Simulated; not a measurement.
Program: an electronic-structure code. Geometries: PBE0-D4/def2-TZVP. ΔE: electronic, gas phase. CCSD(T)/CBS adds triple-zeta CCSD(T) − MP2 to the extrapolated MP2 energy (def2 sets, frozen cores). This one scheme is used for every species. DFT in def2-TZVPP. HSE06 is defined as in plane-wave codes. Triplets are unrestricted, without spin–orbit coupling. For Ga outer-core shells are correlated without core-valence functions, which leaves a few kJ/mol of doubt a bond. Scalar relativity is left out up to krypton. Each species was taken in one conformer, which may not be the lowest. Close contacts that the SMILES don't draw, and that count in the energies: S···Ga 2.77 Å in `[F][GaH][CH2]S`.

Consider the formal loss of a carbene: `[F][GaH][CH2]S` → `[CH2]` (triplet) + `[F][GaH][SH]`.

(1) Is it downhill or uphill in electronic energy at CCSD(T)/CBS, and by how much? (An estimate is asked.)

(2) What do these levels give: revPBE-D4, BLYP-D4, r2SCANh-D4, HSE06-D4, CAM-B3LYP-D4, PBE-QIDH, PBE0, LC-ωPBE, RPA@PBE/def2-TZVPP, HF/def2-QZVPP, HF/CBS(def2), CCSD/CBS(def2)? (Best estimate.)

Largest T1 diagnostic among the species: 0.014.

Results:

(1) The program gave: Uphill: ΔE = +324.0 kJ/mol.

(2) Computed: revPBE-D4 319.9, BLYP-D4 317.3, r2SCANh-D4 295.0, HSE06-D4 318.8, CAM-B3LYP-D4 314.9, PBE-QIDH 314.6, PBE0 312.2, LC-ωPBE 308.0, RPA@PBE/def2-TZVPP 308.8, HF/def2-QZVPP 156.9, HF/CBS(def2) 156.9, CCSD/CBS(def2) 310.4 kJ/mol.

The D4 term adds +11.8 kJ/mol with B3LYP and +6.2 kJ/mol with PBE0; it sums over pairs of atoms, weighted by their polarisabilities, and B3LYP, whose exchange is more repulsive, gets the larger term. From BLYP to BHLYP (50 % exact exchange), in def2-TZVPP and without D4, ΔE moves by −14.8 kJ/mol.

B3LYP here is the variant with VWN-RPA as its local correlation; programs differ in this.

Wall-clock times of runs on species here (3 to 8 atoms): revPBE-D4/def2-TZVPP single point (3 runs), 0.46 to 1.8 s each; PBE-D4/def2-TZVPP single point (3 runs), 0.5 to 3 s each; B3LYP-D4/def2-TZVPP single point (3 runs), 0.66 to 6 s each; r2SCANh-D4/def2-TZVPP single point (3 runs), 0.81 to 6 s each; PBE0-D4/def2-TZVP relaxation (3 runs), 2.4 to 67 s each; PBE0-D4/def2-TZVP vibrational analysis (3 runs), 1.9 to 93 s each. They ran on 2 to 4 threads of AMD EPYC 7R13 or Arm Neoverse V1 (where recorded). Some hosts were shared, and the program was a development build.
